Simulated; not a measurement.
Born–Oppenheimer molecular dynamics of BClFH₅N₂ (10 atoms, charge 0, multiplicity 1). It starts at the highest image of a converged band. Of that band: The profile has 3 maxima (images 2, 5, 7) with wells between them (images 3, 6): this band takes more than one step, which may be the mechanism or a detour left from its start path. A structure lower than the first end lies on the path between it and the top, so the climb from that side starts below the end, which may itself be a saddle point or a shallow side well. Neighbouring images differ by up to 1.3 eV, so the band resolves the path poorly. A vibrational analysis at the climbing image gives one clearly imaginary mode, 464i cm⁻¹: a first-order saddle point.

Theory: RKS PBE-D4/def2-SVP.

```yaml
ensemble: NVE (velocity Verlet)
time_step: 0.5 fs
steps_asked: 200
starting_velocities_drawn_for: 300 K
seed: 8487
```

First frame:

```xyz
10
Properties=species:S:1:pos:R:3
B -0.043 0.275 -0.207
F -0.097 -0.248 1.427
N 1.218 0.209 -0.846
H 1.480 -0.634 -1.357
H 2.005 0.773 -0.534
N -1.273 -0.174 -0.748
H -2.090 -0.293 -0.151
H -1.512 0.100 -1.700
Cl -0.033 2.242 0.798
H -0.067 0.839 1.611
```

(1) What does the run give?

(2) What happens to the structure?

(3) How do temperature and energy run in time?

Results:

(1) The run went to its last step.

```
steps done                                               : 200
time covered                                             : 100 fs
mean temperature over the second half                    : 712 K
spread of the potential energy over the second half      : 14.6 meV per atom
mean potential energy of the second half above the start : -42.5 meV per atom
```

The conserved energy stayed within 0.095 meV per atom of its start (net change -0.043 meV per atom), so the integration is sound. The kinetic energy rose, since the run started high on the potential surface and went downhill. It ends in pieces (BClH4N2 + FH), so much of that is their flight and rotation, not heat. A run of 0.1 ps of so small a system gives no equilibrium averages. The orbitals stay closed-shell, which can raise the energy where a bond breaks towards radicals; this wasn't checked here.

(2) Between its relaxed ends the band would form B1–Cl9, F2–H10 and break B1–F2, Cl9–H10. These pairs go: B1–Cl9 2.21 → 1.86 Å, F2–H10 1.10 → 0.92 Å, B1–F2 1.72 → 3.27 Å, Cl9–H10 1.62 → 2.55 Å. In the last frame they stand as after the step (other bonds may differ from the relaxed reactants and products). It ends as BClH4N2 + FH. Pairs count as bonded within 1.25 times the sum of covalent radii (0.12 Å more for H–H). Another seed would give other details.

(3) 
```json
{"time (fs)": "0", "T (K)": "300", "potential energy less start (eV)": "0.000", "conserved less start (meV/atom)": "0.00"}
{"time (fs)": "3", "T (K)": "255", "potential energy less start (eV)": "0.047", "conserved less start (meV/atom)": "0.05"}
{"time (fs)": "6", "T (K)": "215", "potential energy less start (eV)": "0.088", "conserved less start (meV/atom)": "0.06"}
{"time (fs)": "9", "T (K)": "209", "potential energy less start (eV)": "0.094", "conserved less start (meV/atom)": "0.01"}
{"time (fs)": "12", "T (K)": "152", "potential energy less start (eV)": "0.153", "conserved less start (meV/atom)": "0.06"}
{"time (fs)": "15", "T (K)": "127", "potential energy less start (eV)": "0.180", "conserved less start (meV/atom)": "0.06"}
{"time (fs)": "18", "T (K)": "150", "potential energy less start (eV)": "0.155", "conserved less start (meV/atom)": "0.01"}
{"time (fs)": "21", "T (K)": "105", "potential energy less start (eV)": "0.202", "conserved less start (meV/atom)": "0.07"}
{"time (fs)": "24", "T (K)": "95", "potential energy less start (eV)": "0.212", "conserved less start (meV/atom)": "0.03"}
{"time (fs)": "27", "T (K)": "77", "potential energy less start (eV)": "0.231", "conserved less start (meV/atom)": "0.03"}
{"time (fs)": "30", "T (K)": "88", "potential energy less start (eV)": "0.220", "conserved less start (meV/atom)": "0.08"}
{"time (fs)": "33", "T (K)": "158", "potential energy less start (eV)": "0.147", "conserved less start (meV/atom)": "0.01"}
{"time (fs)": "36", "T (K)": "197", "potential energy less start (eV)": "0.107", "conserved less start (meV/atom)": "0.03"}
{"time (fs)": "39", "T (K)": "252", "potential energy less start (eV)": "0.050", "conserved less start (meV/atom)": "0.06"}
{"time (fs)": "42", "T (K)": "315", "potential energy less start (eV)": "-0.015", "conserved less start (meV/atom)": "0.03"}
{"time (fs)": "45", "T (K)": "354", "potential energy less start (eV)": "-0.056", "conserved less start (meV/atom)": "0.01"}
{"time (fs)": "48", "T (K)": "387", "potential energy less start (eV)": "-0.090", "conserved less start (meV/atom)": "0.03"}
{"time (fs)": "51", "T (K)": "435", "potential energy less start (eV)": "-0.139", "conserved less start (meV/atom)": "0.04"}
{"time (fs)": "54", "T (K)": "517", "potential energy less start (eV)": "-0.225", "conserved less start (meV/atom)": "-0.03"}
{"time (fs)": "57", "T (K)": "523", "potential energy less start (eV)": "-0.230", "conserved less start (meV/atom)": "0.08"}
{"time (fs)": "60", "T (K)": "580", "potential energy less start (eV)": "-0.289", "conserved less start (meV/atom)": "0.02"}
{"time (fs)": "63", "T (K)": "621", "potential energy less start (eV)": "-0.332", "conserved less start (meV/atom)": "-0.02"}
{"time (fs)": "66", "T (K)": "602", "potential energy less start (eV)": "-0.311", "conserved less start (meV/atom)": "0.09"}
{"time (fs)": "69", "T (K)": "637", "potential energy less start (eV)": "-0.348", "conserved less start (meV/atom)": "0.02"}
{"time (fs)": "72", "T (K)": "689", "potential energy less start (eV)": "-0.402", "conserved less start (meV/atom)": "-0.01"}
{"time (fs)": "75", "T (K)": "735", "potential energy less start (eV)": "-0.449", "conserved less start (meV/atom)": "0.09"}
{"time (fs)": "78", "T (K)": "809", "potential energy less start (eV)": "-0.526", "conserved less start (meV/atom)": "0.01"}
{"time (fs)": "81", "T (K)": "860", "potential energy less start (eV)": "-0.579", "conserved less start (meV/atom)": "-0.01"}
{"time (fs)": "84", "T (K)": "872", "potential energy less start (eV)": "-0.591", "conserved less start (meV/atom)": "0.08"}
{"time (fs)": "87", "T (K)": "883", "potential energy less start (eV)": "-0.603", "conserved less start (meV/atom)": "0.01"}
{"time (fs)": "90", "T (K)": "865", "potential energy less start (eV)": "-0.585", "conserved less start (meV/atom)": "0.00"}
{"time (fs)": "93", "T (K)": "823", "potential energy less start (eV)": "-0.540", "conserved less start (meV/atom)": "0.09"}
{"time (fs)": "96", "T (K)": "822", "potential energy less start (eV)": "-0.540", "conserved less start (meV/atom)": "0.02"}
{"time (fs)": "99", "T (K)": "795", "potential energy less start (eV)": "-0.513", "conserved less start (meV/atom)": "-0.02"}
```

Time of the run: 5.4 min on 2 threads of Arm Neoverse V1, with other jobs on the host, peak memory 0.14 GiB.
